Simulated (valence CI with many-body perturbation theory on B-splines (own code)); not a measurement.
**Ra75+: calculated level list**

Method: relativistic CI+MBPT: three valence electrons over a frozen Dirac-Fock core [Ne], radial functions for each j: 11 s, 11 p, 10 d, 8 f, 5 g, 2 h, with the one-electron correlation potential Σ1 (screened to all orders), the two-electron term Σ2, the three-electron term Σ3, Breit, model QED; selected single and double excitations, second order for the rest, scaled by the run's own slope (own B-spline code, finite nucleus).

The last digits are not significant, and no measured levels were compared; by estimate large intervals hold to a few tenths of a per cent, small ones and those within an open d or f shell to about a per cent.

Levels 91 to 135 of 156, with energies above the lowest level, (3s^2 3p1/2) J=1/2. "Leading %" is the weight of the configuration and term that name the level; weights of strongly mixed levels are sums over their largest components and can fall short, so below about 35 % the name and the second component can differ from the true leading terms, or belong to a minority configuration. In the jj column 3d3/2^4 stands for four electrons in 3d with j = 3/2. Lifetimes count E1, E2, E3, M1 and M2 decay at the calculated energies, and are blank where another channel may lead or the interval is too uncertain; long ones can be off by a factor of two.

| No. | Configuration | Term | J | E (Ry) | Leading % | Lifetime | Leading jj | Second component |
| --- | --- | --- | --- | --- | --- | --- | --- | --- |
| 91 | 3p2 3d | 4D | 5/2 | 239.66 | 28 | 38.4 fs | 3p3/2^2 3d3/2 (98 %) | 27 % 3p2 3d 2F |
| 92 | 3p2 3d | 4P | 1/2 | 239.79 | 50 | 37.0 fs | 3p3/2^2 3d3/2 (99 %) | 24 % 3p2 3d 2P |
| 93 | 3p2 3d | 2F | 7/2 | 239.84 | 42 | 39.8 fs | 3p3/2^2 3d3/2 (99 %) | 29 % 3p2 3d 2G |
| 94 | 3p2 3d | 2D | 3/2 | 241.73 | 70 | 39.0 fs | 3p3/2^2 3d3/2 (99 %) | 13 % 3p2 3d 4D |
| 95 | 3p2 3d | 2F | 7/2 | 251.23 | 51 | 53.6 fs | 3p3/2^2 3d5/2 (100 %) | 39 % 3p2 3d 4D |
| 96 | 3p2 3d | 4F | 9/2 | 251.24 | 65 | 55.3 fs | 3p3/2^2 3d5/2 (100 %) | 35 % 3p2 3d 2G |
| 97 | 3p2 3d | 2P | 1/2 | 252.46 | 61 | 50.5 fs | 3p3/2^2 3d5/2 (99 %) | 24 % 3p2 3d 2S |
| 98 | 3p2 3d | 2D | 5/2 | 254.09 | 74 | 53.1 fs | 3p3/2^2 3d5/2 (100 %) | 17 % 3p2 3d 4D |
| 99 | 3p2 3d | 2P | 3/2 | 254.94 | 46 | 49.3 fs | 3p3/2^2 3d5/2 (99 %) | 25 % 3p2 3d 2D |
| 100 | 3p2 3d | 2D | 5/2 | 255.27 | 52 | 50.2 fs | 3p3/2^2 3d5/2 (98 %) | 22 % 3p2 3d 4P |
| 101 | 3p 3d2 | 4F° | 3/2 | 258.10 | 30 | 40.6 fs | 3p3/2 3d3/2^2 (100 %) | 27 % 3p 3d2 4D° |
| 102 | 3p 3d2 | 4F° | 5/2 | 258.77 | 34 | 42.1 fs | 3p3/2 3d3/2^2 (98 %) | 20 % 3p 3d2 2F° |
| 103 | 3p 3d2 | 2G° | 7/2 | 258.82 | 35 | 43.5 fs | 3p3/2 3d3/2^2 (99 %) | 27 % 3p 3d2 2F° |
| 104 | 3p 3d2 | 4D° | 1/2 | 258.86 | 71 | 40.3 fs | 3p3/2 3d3/2^2 (100 %) | 25 % 3p 3d2 2P° |
| 105 | 3p 3d2 | 2P° | 3/2 | 261.30 | 36 | 40.8 fs | 3p3/2 3d3/2^2 (98 %) | 19 % 3p 3d2 4P° |
| 106 | 3p 3d2 | 4G° | 9/2 | 269.93 | 59 | 62.8 fs | 3p3/2 3d3/2 3d5/2 (100 %) | 21 % 3p 3d2 2G° |
| 107 | 3p 3d2 | 4F° | 7/2 | 270.45 | 32 | 59.9 fs | 3p3/2 3d3/2 3d5/2 (100 %) | 23 % 3p 3d2 4D° |
| 108 | 3p 3d2 | 2H° | 11/2 | 271.47 | 69 | 68.5 fs | 3p3/2 3d3/2 3d5/2 (98 %) | 31 % 3p 3d2 4G° |
| 109 | 3p 3d2 | 4P° | 5/2 | 271.61 | 49 | 58.7 fs | 3p3/2 3d3/2 3d5/2 (100 %) | 34 % 3p 3d2 4D° |
| 110 | 3p 3d2 | 2S° | 1/2 | 271.69 | 42 | 56.3 fs | 3p3/2 3d3/2 3d5/2 (100 %) | 26 % 3p 3d2 4P° |
| 111 | 3p 3d2 | 4D° | 3/2 | 271.69 | 45 | 56.7 fs | 3p3/2 3d3/2 3d5/2 (99 %) | 36 % 3p 3d2 2D° |
| 112 | 3p 3d2 | 4D° | 5/2 | 271.72 | 43 | 58.1 fs | 3p3/2 3d3/2 3d5/2 (100 %) | 43 % 3p 3d2 2F° |
| 113 | 3p 3d2 | 2G° | 7/2 | 272.20 | 40 | 61.2 fs | 3p3/2 3d3/2 3d5/2 (100 %) | 23 % 3p 3d2 4D° |
| 114 | 3p 3d2 | 2G° | 7/2 | 273.29 | 39 | 58.5 fs | 3p3/2 3d3/2 3d5/2 (98 %) | 23 % 3p 3d2 4F° |
| 115 | 3p 3d2 | 2D° | 5/2 | 273.44 | 51 | 56.7 fs | 3p3/2 3d3/2 3d5/2 (98 %) | 17 % 3p 3d2 4D° |
| 116 | 3p 3d2 | 2P° | 3/2 | 273.79 | 36 | 55.0 fs | 3p3/2 3d3/2 3d5/2 (99 %) | 24 % 3p 3d2 4S° |
| 117 | 3p 3d2 | 2G° | 9/2 | 273.80 | 72 | 61.2 fs | 3p3/2 3d3/2 3d5/2 (100 %) | 18 % 3p 3d2 2H° |
| 118 | 3p 3d2 | 2D° | 3/2 | 274.65 | 55 | 56.7 fs | 3p3/2 3d3/2 3d5/2 (98 %) | 16 % 3p 3d2 4P° |
| 119 | 3p 3d2 | 2F° | 5/2 | 275.13 | 70 | 57.1 fs | 3p3/2 3d3/2 3d5/2 (99 %) | 18 % 3p 3d2 2D° |
| 120 | 3p 3d2 | 2P° | 1/2 | 275.55 | 75 | 56.0 fs | 3p3/2 3d3/2 3d5/2 (98 %) | 11 % 3p 3d2 4D° |
| 121 | 3d3 | 2D | 3/2 | 278.89 | 42 | 43.9 fs | 3d3/2^3 (99 %) | 40 % 3d3 4F |
| 122 | 3p 3d2 | 4G° | 11/2 | 283.22 | 69 | 114 fs | 3p3/2 3d5/2^2 (98 %) | 31 % 3p 3d2 2H° |
| 123 | 3p 3d2 | 2D° | 5/2 | 284.32 | 50 | 101 fs | 3p3/2 3d5/2^2 (99 %) | 21 % 3p 3d2 4P° |
| 124 | 3p 3d2 | 2F° | 7/2 | 284.49 | 50 | 105 fs | 3p3/2 3d5/2^2 (99 %) | 41 % 3p 3d2 4D° |
| 125 | 3p 3d2 | 4F° | 9/2 | 284.78 | 54 | 100 fs | 3p3/2 3d5/2^2 (100 %) | 41 % 3p 3d2 2G° |
| 126 | 3p 3d2 | 2P° | 1/2 | 286.21 | 66 | 92.9 fs | 3p3/2 3d5/2^2 (99 %) | 21 % 3p 3d2 2S° |
| 127 | 3p 3d2 | 2F° | 7/2 | 287.54 | 52 | 91.6 fs | 3p3/2 3d5/2^2 (99 %) | 20 % 3p 3d2 4D° |
| 128 | 3p 3d2 | 2D° | 5/2 | 287.85 | 60 | 90.1 fs | 3p3/2 3d5/2^2 (99 %) | 15 % 3p 3d2 2F° |
| 129 | 3p 3d2 | 2P° | 3/2 | 287.86 | 68 | 97.9 fs | 3p3/2 3d5/2^2 (100 %) | 10 % 3p 3d2 2D° |
| 130 | 3p 3d2 | 2P° | 3/2 | 289.15 | 51 | 88.3 fs | 3p3/2 3d5/2^2 (98 %) | 30 % 3p 3d2 2D° |
| 131 | 3d3 | 4F | 5/2 | 291.30 | 79 | 64.0 fs | 3d3/2^2 3d5/2 (100 %) | 19 % 3d3 2D |
| 132 | 3d3 | 4P | 3/2 | 291.93 | 38 | 62.6 fs | 3d3/2^2 3d5/2 (100 %) | 34 % 3d3 4F |
| 133 | 3d3 | 2H | 9/2 | 292.07 | 50 | 69.4 fs | 3d3/2^2 3d5/2 (100 %) | 40 % 3d3 2G |
| 134 | 3d3 | 2G | 7/2 | 292.24 | 51 | 66.6 fs | 3d3/2^2 3d5/2 (99 %) | 26 % 3d3 4F |
| 135 | 3d3 | 4P | 1/2 | 292.50 | 56 | 61.7 fs | 3d3/2^2 3d5/2 (100 %) | 44 % 3d3 2P |

Where two levels of one J and parity lie close, their mixing, g and order are uncertain.

The run behind this took 1.7 min of wall time on one thread of Arm Neoverse N1. The host was shared with other jobs, which can slow a run.
